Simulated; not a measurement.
`CB(F)[CH2][AlH2]` + `[NH2][AlH2]` → `CB(F)[NH][AlH2]` + `[CH3][AlH2]`  (ligand exchange at a B–C bond)

Program: an electronic-structure code. Geometries: PBE0-D4/def2-TZVP. ΔE: electronic, gas phase. CCSD(T)/CBS adds triple-zeta CCSD(T) − MP2 to the extrapolated MP2 energy (def2 sets, frozen cores). This one scheme is used for every species. Functionals use def2-TZVPP. One conformer a species, not always the lowest. Close contacts that the SMILES don't draw, and that count in the energies: Al···F 2.01 Å in `CB(F)[NH][AlH2]`.

| level | ΔE (kJ/mol) |
| --- | --- |
| LDA (SPW92) | -87.3 |
| PBE0-D4 | -82.4 |
| CAM-B3LYP-D4 | -86.1 |
| HF/def2-TZVPP | -84.6 |

What does CCSD(T)/CBS give? (An estimate is asked.)

Computed: -87.1 kJ/mol. The listed levels differ from it by -0.2, 4.7, 1.0, 2.5 kJ/mol.

Largest T1 diagnostic among the species: 0.012.

Leaving LDA and LC-ωPBE aside and taking each functional with its dispersion term where it has one, the values, not all of them listed here, spread over 11.3 kJ/mol, from r2SCAN0-D4 to revPBE-D4. LDA lies −8.7 kJ/mol from PBE without D4. From PBE to PBE0 (25 % exact exchange), in def2-TZVPP and without D4, ΔE moves by −4.0 kJ/mol.

CCSD(T)/CBS has its own doubt, a few kJ/mol and more with outer-core shells, so smaller differences from it don't rank the levels.

Wall-clock times of runs on species here (6 to 12 atoms): revPBE-D4/def2-TZVPP single point (4 runs), 1.4 to 1.7 s each; PBE0-D4/def2-TZVP vibrational analysis (4 runs), 36 s to 2.1 min each. They ran on 2 to 4 threads of AMD EPYC 7B13 or Arm Neoverse V2 (where recorded). Some hosts were shared, and the program was a development build.
